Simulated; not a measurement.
The numbers below are computed, except where a source is named.
Species: the einsteinium ion Es+. Configuration: [Rn] 5f11 7s1 (the NIST ground configuration). Code: a radial shooting solver on a logarithmic mesh with Libxc functionals. Model: scalar-relativistic Kohn-Sham, PBE, spin-polarised, spherical densities, finite nucleus; open shells are filled with parallel spins first (spin-orbit coupling, left out, can overturn this in heavy ions); Fermi nuclear charge, rms radius 5.85 fm (estimated from 0.836 A^(1/3) + 0.57 fm).

Normalised radial functions P(r) = r R(r), r in bohr:

| r | 6s down | 6p down | 5f down |
|---|---|---|---|
| 0.0009565 | 0.0838 | 0.0027 | 0.0000 |
| 0.001317 | 0.0998 | 0.0044 | 0.0000 |
| 0.001814 | 0.1165 | 0.0073 | 0.0000 |
| 0.002498 | 0.1320 | 0.0119 | 0.0000 |
| 0.003413 | 0.1430 | 0.0192 | 0.0000 |
| 0.0047 | 0.1451 | 0.0307 | 0.0000 |
| 0.006472 | 0.1309 | 0.0483 | 0.0000 |
| 0.008842 | 0.0937 | 0.0727 | 0.0001 |
| 0.01218 | 0.0258 | 0.1055 | 0.0004 |
| 0.01677 | -0.0687 | 0.1418 | 0.0013 |
| 0.02309 | -0.1662 | 0.1686 | 0.0039 |
| 0.03155 | -0.2144 | 0.1617 | 0.0109 |
| 0.04344 | -0.1508 | 0.0906 | 0.0291 |
| 0.05983 | 0.0476 | -0.0527 | 0.0717 |
| 0.08174 | 0.2600 | -0.1997 | 0.1547 |
| 0.1126 | 0.2533 | -0.2122 | 0.2931 |
| 0.155 | -0.0932 | 0.0143 | 0.4532 |
| 0.2135 | -0.4094 | 0.2945 | 0.5221 |
| 0.2916 | -0.1560 | 0.2302 | 0.3524 |
| 0.4016 | 0.4645 | -0.2272 | -0.1093 |
| 0.5531 | 0.4702 | -0.4732 | -0.6643 |
| 0.7556 | -0.3361 | -0.0524 | -0.9790 |
| 1.041 | -1.0197 | 0.6408 | -0.9373 |
| 1.433 | -0.9290 | 0.9220 | -0.6797 |
| 1.973 | -0.4551 | 0.6984 | -0.4011 |
| 2.696 | -0.1292 | 0.3368 | -0.2016 |
| 3.713 | -0.0184 | 0.0986 | -0.0827 |
| 5.113 | -0.0011 | 0.0154 | -0.0253 |
| 6.985 | 0.0000 | 0.0011 | -0.0053 |
| 9.619 | 0.0000 | 0.0000 | -0.0006 |

6s down: eigenvalue -63.758 eV, 5 radial nodes at r = 0.0134, 0.0561, 0.145, 0.316, 0.675 bohr, <r> = 1.28 bohr, 90 % of the charge inside 1.82 bohr. 6p down: eigenvalue -30.575 eV, 4 radial nodes at r = 0.0539, 0.153, 0.348, 0.774 bohr, <r> = 1.63 bohr, 90 % of the charge inside 2.38 bohr. 5f down: eigenvalue -10.272 eV, 1 radial node at r = 0.377 bohr, <r> = 1.16 bohr, 90 % of the charge inside 1.89 bohr.

The run behind this needed 0.46 s (wall time) on one thread (processor not recorded).
